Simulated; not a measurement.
Input:
A basis named .json is the Basis Set Exchange file of that set.

Input:
```yaml
crystal:
  periodic: [false, false, false]
  atoms:
    - {symbol: C, position_ang: [-1.31183297, 0.06977156, -0.26422823]}
    - {symbol: C, position_ang: [-0.78293718, -1.22049009, -0.19980282]}
    - {symbol: C, position_ang: [0.57853985, -1.37473341, -0.00199234]}
    - {symbol: C, position_ang: [1.30399856, -0.05381982, -0.10481011]}
    - {symbol: S, position_ang: [0.00466937, 1.20671953, 0.27337774]}
    - {symbol: H, position_ang: [-2.30647965, 0.31653229, 0.09102080]}
    - {symbol: H, position_ang: [-1.44092867, -2.08246919, -0.30415000]}
    - {symbol: H, position_ang: [1.10950171, -2.29862096, -0.21041114]}
    - {symbol: H, position_ang: [2.13623777, 0.07858728, 0.59535225]}
    - {symbol: H, position_ang: [1.70034924, 0.15408847, -1.12085492]}
basis:
  gaussian:
    orbitals: aug-cc-pV_D+d_Z.json
total_charge: -1
magnetization: {spin_polarized: false}
correlation: {method: ccsd_t, electrons: outside_noble_gas}
output: {forces: true}
```

**Question.** Predict the final energy.

**Answer.** -552.65604 Eh (CCSD(T)/aug-cc-pV(D+d)Z). The basis has 169 functions. The run takes very roughly 14 core-minutes.
